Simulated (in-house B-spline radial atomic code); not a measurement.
Spin-orbit splittings of orbital energies (j = l + 1/2 less j = l - 1/2) and ratios of mean radii (lower j over upper j) along the 41-electron series, configuration [Kr] 4d5. Computed with an all-electron radial atomic-structure program (B-spline basis): Dirac-Hartree-Fock, average of the configuration, finite nuclei.

```json
{"ion": "Pa50+", "Z": "91", "splitting of 2p (eV)": "3631.88", "radius ratio of 2p": "0.82306", "splitting of 3d (eV)": "175.73", "radius ratio of 3d": "0.96377", "splitting of 3p (eV)": "864.63", "radius ratio of 3p": "0.89062"}
{"ion": "U51+", "Z": "92", "splitting of 2p (eV)": "?", "radius ratio of 2p": "?", "splitting of 3d (eV)": "?", "radius ratio of 3d": "?", "splitting of 3p (eV)": "?", "radius ratio of 3p": "?"}
{"ion": "Np52+", "Z": "93", "splitting of 2p (eV)": "4046.33", "radius ratio of 2p": "0.81365", "splitting of 3d (eV)": "194.78", "radius ratio of 3d": "0.96208", "splitting of 3p (eV)": "968.89", "radius ratio of 3p": "0.88477"}
{"ion": "Pu53+", "Z": "94", "splitting of 2p (eV)": "?", "radius ratio of 2p": "?", "splitting of 3d (eV)": "?", "radius ratio of 3d": "?", "splitting of 3p (eV)": "?", "radius ratio of 3p": "?"}
{"ion": "Am54+", "Z": "95", "splitting of 2p (eV)": "4502.65", "radius ratio of 2p": "0.80385", "splitting of 3d (eV)": "215.37", "radius ratio of 3d": "0.96035", "splitting of 3p (eV)": "1084.11", "radius ratio of 3p": "0.87866"}
{"ion": "Cm55+", "Z": "96", "splitting of 2p (eV)": "4748.09", "radius ratio of 2p": "0.79879", "splitting of 3d (eV)": "226.28", "radius ratio of 3d": "0.95947", "splitting of 3p (eV)": "1146.25", "radius ratio of 3p": "0.87549"}
```

**Question.** Fill in the row of U51+.

**Answer.** splitting of 2p (eV): 3834; radius ratio of 2p: 0.81841; splitting of 3d (eV): 185.07; radius ratio of 3d: 0.96293; splitting of 3p (eV): 915.42; radius ratio of 3p: 0.88774.

**Question.** Fill in the row of Pu53+.

**Answer.** splitting of 2p (eV): 4268.92; radius ratio of 2p: 0.8088; splitting of 3d (eV): 204.88; radius ratio of 3d: 0.96122; splitting of 3p (eV): 1025.04; radius ratio of 3p: 0.88175.

**Question.** With what power of Z does the column «splitting of 2p (eV)» change over this range?

**Answer.** A fit of the logarithm of its size against log Z from Z = 91 to 96 has slope 5.01. An unscreened hydrogenic electron would give 4 at low Z; screening and relativity both raise the apparent power.

Time and hardware: 6 timed runs behind this took 0.42 to 1.1 s of wall time each (median 0.72 s), on one thread (processor not recorded).
